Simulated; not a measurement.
Species: neutral darmstadtium. Configuration: [Rn] 5f14 6d9 7s1 (a chosen configuration; the ground configuration is not known). All-electron calculation, scalar-relativistic Kohn-Sham, PBEsol, spin-unpolarised, spherical densities, finite nucleus; Fermi nuclear charge, rms radius 6.05 fm (estimated from 0.836 A^(1/3) + 0.57 fm). Program: a radial shooting solver on a logarithmic mesh with Libxc functionals.

Local quantities along the radius. ELF = 1/(1 + alpha^2) is the electron localisation function; alpha = (tau - tau_W)/tau_unif compares the Pauli kinetic energy density with that of the uniform gas; r v_xc is r times the local exchange-correlation potential (hartree bohr). tau is taken from the large components.

r (bohr)    ELF    alpha   r v_xc
0.001004  1.000  0.01822  -0.1934
0.001371  0.999  0.02411  -0.2280
0.001873  0.999  0.03371  -0.2692
0.002559  0.997  0.05067  -0.3157
0.003496  0.993  0.08349  -0.3653
0.004776  0.977   0.1540  -0.4133
0.006524  0.907   0.3202  -0.4538
0.008913  0.667   0.7073  -0.4828
0.01218   0.375    1.291  -0.5085
0.01664   0.377    1.285  -0.5767
0.02273   0.629   0.7679  -0.7129
0.03105   0.754   0.5708  -0.8364
0.04242   0.580   0.8507  -0.8840
0.05795   0.348    1.369  -0.9123
0.07917   0.590   0.8340   -1.112
0.1082    0.662   0.7140   -1.239
0.1478    0.343    1.384   -1.193
0.2019    0.597   0.8208   -1.422
0.2758    0.650   0.7339   -1.488
0.3798    0.290    1.564   -1.273
0.5188    0.628   0.7699   -1.483
0.7088    0.542   0.9187   -1.465
0.9683    0.450    1.106   -1.333
1.323     0.539   0.9248   -1.255
1.807     0.464    1.075   -1.123
2.469     0.358    1.339  -0.9659
3.373     0.205    1.972  -0.7458
4.608     0.048    4.441  -0.4748
6.295     0.003    16.96  -0.3223
8.6       0.000    126.6  -0.1400

On this mesh the ELF has minima near r = 0.014, 0.058, 0.15, 0.38, 0.97 bohr, which separate the shells, and maxima near 0.031 (0.75), 0.093 (0.69), 0.24 (0.70), 0.60 (0.64), 1.3 (0.54).

The calculation behind this took 0.21 s (wall time) on one thread (processor not recorded).
